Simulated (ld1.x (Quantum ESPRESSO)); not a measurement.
# Logarithmic derivatives: tungsten (W), TM semilocal

```
Element                 : tungsten (W)
Generator               : ld1.x (Quantum ESPRESSO) 7.5
Type                    : norm-conserving Troullier–Martins (semilocal form)
Functional              : PBE
Relativity              : scalar-relativistic
Frozen core             : [Kr] 4d10 4f14
Valence charge          : 14
Reference configuration : 5s2 5p6 5d4 6s2 6p0
Partial waves           : 5s (bound): rc 1.85 bohr; 5p (bound): rc 1.50 bohr; 5d (bound): rc 1.45 bohr
Local potential         : the d channel
Core correction         : Bessel-smoothed model core, default radius (core density twice the valence density)
```

Occupied shells without a wave of their own: 6s. They enter only through the test configuration that unscreens the potential, and ld1.x also counts them in the model core charge.

The phase is arctan(r·u′/u) with u = r·R(r), unwrapped; energies in Ry, scanned from -8 to 5 Ry. A pole is an energy at which the radial function vanishes at the test radius. The pseudo phase is shifted by a multiple of π to meet the all-electron one at the reference energy, and phase errors are pseudo minus all-electron; the curves can meet again beyond the range given. Levels narrower than the energy grid can be missing from the lists of poles.

```
channel  radius (bohr)  reference energy (Ry)  poles, all-electron  poles, pseudo  unbroken range about the reference energy with phases within 0.05 rad  phase error 1 Ry above the reference energy (rad)
      s           1.99                  -5.81                -5.51    -6.32, 2.37                                       not even at the reference energy                                             -0.079
      p           1.99                  -3.18                -2.48          -3.24                                       not even at the reference energy                                             -0.089
      d           1.99                  -0.33                 1.74           0.98                                       not even at the reference energy                                             -0.152
```

A Bessel basis up to 400 Ry misses an occupied level by 0.91 Ry, so cutoffs and ghosts were not judged. The potential misses its own reference levels by up to 10.7 eV, so it is not fit for use. ld1.x takes every shell without a wave as core, so the model core holds the 6s electrons as well and exchange and correlation see them twice. This cancels in the reference configuration, but the file is broken for other ones, and its errors say nothing about a proper core correction.

Phases in the p channel:

| E (Ry) | all-electron | pseudo |
| --- | --- | --- |
| -8.00 | 1.360 | 1.344 |
| -7.52 | 1.349 | 1.329 |
| -7.04 | 1.336 | 1.310 |
| -6.56 | 1.319 | 1.285 |
| -6.08 | 1.298 | 1.248 |
| -5.60 | 1.267 | 1.188 |
| -5.12 | 1.222 | 1.066 |
| -4.64 | 1.139 | 0.676 |
| -4.16 | 0.943 | -0.810 |
| -3.68 | 0.099 | -1.418 |
| -3.20 | -1.205 | -1.579 |
| -2.72 | -1.505 | -1.657 |
| -2.24 | -1.615 | -1.708 |
| -1.76 | -1.678 | -1.750 |
| -1.28 | -1.723 | -1.789 |
| -0.80 | -1.762 | -1.831 |
| -0.32 | -1.800 | -1.878 |
| 0.16 | -1.841 | -1.938 |
| 0.64 | -1.889 | -2.020 |
| 1.12 | -1.950 | -2.142 |
| 1.60 | -2.033 | -2.345 |
| 2.08 | -2.154 | -2.706 |
| 2.56 | -2.350 | -3.274 |
| 3.04 | -2.685 | -3.811 |
| 3.52 | -3.204 | -4.134 |
| 4.00 | -3.724 | -4.315 |
| 4.48 | -4.061 | -4.425 |
| 4.96 | -4.257 | -4.499 |

The calculation behind this took 1.7 s of wall time on one thread (processor not recorded).
